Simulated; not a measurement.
Question: Charge is removed step by step from the 3d level of Cu3+, starting from [Ar] 3d8. Method: non-relativistic Kohn-Sham, LDA (Slater exchange, Perdew-Wang correlation), spin-unpolarised, spherical densities, point nucleus; computed with a radial shooting solver on a logarithmic mesh with Libxc functionals. At the starting occupation the eigenvalue is -49.571 eV. Estimate the energy to remove one whole electron from this level, the eigenvalue at the end, and how far E(n) bends from a straight line.

Answer: Delta-SCF 60.411 eV; final eigenvalue -71.673 eV; the deviation from the straight line is -2.764 eV at 0.5 electron removed, the largest on the grid computed. Slater's transition state (half an electron removed) gives 60.306 eV. Integrating minus the eigenvalue over the occupation (Janak's theorem) gives 60.411 eV. The mean slope of the eigenvalue, de/dn, is 22.1 eV per electron. Ionisation energy of Cu3+ in the NIST Atomic Spectra Database: 57.38 eV (semi-empirical).

Beside tabulated values, note that spin-unpolarised runs miss the spin-polarisation part of the exchange energy of open shells.

Time and hardware: 5 timed runs behind this took 0.07 s of wall time each, on one thread (processor not recorded).
